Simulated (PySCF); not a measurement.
Geometry (Å), atoms numbered from 1 in this order:
```xyz
13

Cu   -0.820    0.031   -1.072
S    -0.715    0.021    1.116
C     0.425    1.368    1.514
C     0.304   -1.420    1.514
H     1.359    1.280    0.944
H     0.630    1.362    2.594
H    -0.081    2.305    1.247
H     1.241   -1.415    0.942
H     0.510   -1.431    2.594
H    -0.283   -2.309    1.249
N    -0.864    0.043   -2.881
C    -0.848    0.051   -4.068
S    -0.827    0.062   -5.670
```

Computed data (PySCF 2.14.0 with density-fitted response routines): B3LYP/pcSseg-1 (pcSseg-2 on Cu) with gauge-including orbitals, PBE0-D3(BJ)/def2-SVP structure. One averaged value for each set of equivalent atoms, relativity neglected, in vacuum, single conformer.

Referencing at the same level of theory: ¹³C (σ = 179.24 ppm), ¹H (σ = 31.38 ppm) against TMS; ³³S (σ = 485.41 ppm) against CS2; ¹⁵N (σ = 263.54 ppm) vs NH3.

| atoms | nucleus | count | δ (ppm) |
| --- | --- | --- | --- |
| C3/C4 | ¹³C | 2 | 25.3 |
| S2 | ³³S | 1 | ? |
| N11 | ¹⁵N | 1 | 147.8 |
| S13 | ³³S | 1 | -268 |
| C12 | ¹³C | 1 | 148.2 |
| H5/H6/H7/H8/H9/H10 | ¹H | 6 | ? |

Task: Complete the table.

Result: 
- H5/H6/H7/H8/H9/H10: 2.29 ppm, hydrogen on a carbon bonded to S
- S2: -74 ppm, sulfur bonded to 2 C, Cu

Shifts are as computed, not scaled to solution data. Of 1211 compounds with measured shifts, 218 miss one by over three times the rms of a fit or turn the order of signals round; such compounds aren't used in these exercises. Experimental scales use liquid or dissolved standards, which lie at an offset from isolated NH3 (liquid NH3: subtract about 20 ppm).

Run time: the B3LYP/pcSseg-1 Cu:pcSseg-2 NMR shielding run behind this (13 atoms in its input) needed 82 s on one thread of AMD EPYC, with a peak memory of 1.2 GiB. The host was shared with other jobs, which can slow a run.
